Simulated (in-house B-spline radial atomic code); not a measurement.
Radial electron density of the fermium ion Fm⁴⁺, [Rn] 5f10. Level of theory: scalar-relativistic (X2C) revTPSS, spin-polarised, spherical fractional occupations, Fermi nucleus of rms radius 5.88517 fm; calculated with a B-spline radial code for spherical atoms.

One-electron X2C: radii and densities carry no picture-change correction, so inner-shell <1/r> comes out high (for 1s by about 2 % at Z = 33, 5 % at 54, 10 % at 75, 30 % at 118) and <r> low.

Columns: r (bohr), 4πr²n(r) (electrons per bohr), bar.

```
  0.0002    10.88 ##
0.000248    14.03 ###
0.000308    17.93 ####
0.000383    22.77 #####
0.000476    28.68 ######
0.000591    35.83 ########
0.000733    44.41 ##########
0.000911    54.69 ############
 0.00113    66.62 ##############
  0.0014    80.17 #################
 0.00174    95.43 #####################
 0.00217      112 ########################
 0.00269    128.2 ############################
 0.00334    143.3 ###############################
 0.00415    155.4 ##################################
 0.00515    162.4 ###################################
 0.00639    162.9 ###################################
 0.00794    156.3 ##################################
 0.00986    144.7 ###############################
  0.0122    133.2 #############################
  0.0152    128.5 ############################
  0.0189    137.9 ##############################
  0.0234      161 ###################################
  0.0291    188.6 #########################################
  0.0362    202.2 ############################################
  0.0449    190.8 ##########################################
  0.0558    166.2 ####################################
  0.0692    158.8 ###################################
   0.086    180.4 #######################################
   0.107      197 ###########################################
   0.133    171.3 #####################################
   0.165    131.8 #############################
   0.204    130.7 ############################
   0.254    147.2 ################################
   0.315    123.1 ###########################
   0.391    74.91 ################
   0.486    53.16 ############
   0.604    51.37 ###########
    0.75    42.24 #########
   0.931    28.72 ######
    1.16    19.16 ####
    1.44    12.12 ###
    1.78    6.077 #
    2.21    2.051 
    2.75   0.4242 
    3.41  0.05226 
    4.24 0.003146 
    5.26 8.703e-05
```

On this grid the curve has 4 maxima, near 0.00639, 0.0362, 0.107, 0.254 bohr.

The 6p down radial function P(r) = rR(r), positive near the nucleus:

```
r (bohr)         P
0.000308   0.00114
0.000476  0.001985
0.000733  0.003462
 0.00113  0.006122
 0.00174   0.01094
 0.00269   0.01977
 0.00415   0.03548
 0.00639   0.06212
 0.00986    0.1036
  0.0152    0.1563
  0.0234     0.194
  0.0362    0.1523
  0.0558   -0.0304
   0.086   -0.2425
   0.133   -0.1171
   0.204    0.3051
   0.315    0.1267
   0.486   -0.4995
    0.75  -0.01411
    1.16    0.8963
    1.78    0.7829
    2.75    0.2291
    4.24   0.01915
```

Run time: the run behind this needed 0.79 s of wall time on one thread (processor not recorded).
